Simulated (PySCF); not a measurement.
C₄H₇FO₂S.
InChI=1S/C4H7FO2S/c5-4-2-1-3-8(4,6)7/h4H,1-3H2/t4-/m1/s1

A linear-response calculation (PySCF, def2-SVPD basis, gas phase, vertical, core orbitals frozen in the response) gave these numbers; the functional is withheld.

Orbital energies (eV): HOMO-3 -11.44, HOMO-2 -11.37, HOMO-1 -10.93, HOMO -10.13, LUMO 1.83, LUMO+1 2.19, LUMO+2 2.40.

```csv
state,E (eV),f,"main configurations (H = HOMO, L = LUMO)"
S1,7.59,0.012,"H→L+1 (64%), H→L+6 (8%)"
S2,7.69,0.0082,"H→L (38%), H→L+3 (22%), H→L+4 (20%)"
S3,8.37,0.014,"H→L (32%), H-1→L+1 (18%), H→L+3 (16%)"
S4,8.38,0.0086,"H-1→L+1 (36%), H→L (13%), H→L+3 (9%)"
S5,8.52,0.0034,"H-1→L (22%), H→L+8 (17%), H-1→L+3 (17%)"
S6,8.62,0.010,"H-2→L+1 (32%), H→L+2 (24%)"
```

Triplets (Tamm–Dancoff): T1 7.27 eV, H→L+3 (30%), H→L (30%), H→L+4 (18%); T2 7.31 eV, H→L+1 (54%), H→L+8 (14%), H→L+6 (13%); T3 7.71 eV, H-1→L+1 (55%), H-1→L+11 (11%), H-1→L+6 (10%); T4 7.84 eV, H→L+8 (47%), H→L+5 (19%), H→L+11 (12%).

Vertical ionisation energy by ΔSCF with the same functional: 10.38 eV. Mean static polarisability: 71.3 au.

Question: Name the functional.
A. PBE
B. wB97X-D
C. B3LYP
D. HF

Answer: B. wB97X-D is range-separated, 22% exact exchange at short range and 100% at long range (ω = 0.2 bohr⁻¹). In this run −ε(HOMO) = 10.13 eV differs from the ΔSCF value by -0.25 eV, and S1 differs from the orbital gap of 11.96 eV by -4.37 eV. The ratio −ε(HOMO)/IP is 0.98. Usual ranges for neutral molecules in this basis: 0.89 to 0.99 with wB97X-D, 0.5 to 0.7 with PBE, 0.67 to 0.83 with B3LYP; with Hartree–Fock the ratio is 1 or more (Koopmans' value less the relaxation energy is the ΔSCF value).

The calculation used TDDFT wB97X-D/def2-SVPD, vertical, gas phase, core orbitals frozen in the response in PySCF. One conformer (not necessarily the lowest) at the PBE0-D3(BJ)/def2-SVP geometry, without solvent, vibrations or thermal averaging.

Cost: the TDDFT wB97X-D/def2-SVPD run behind this (15 atoms in its input) needed 3.2 min of wall time on one thread (processor not recorded).
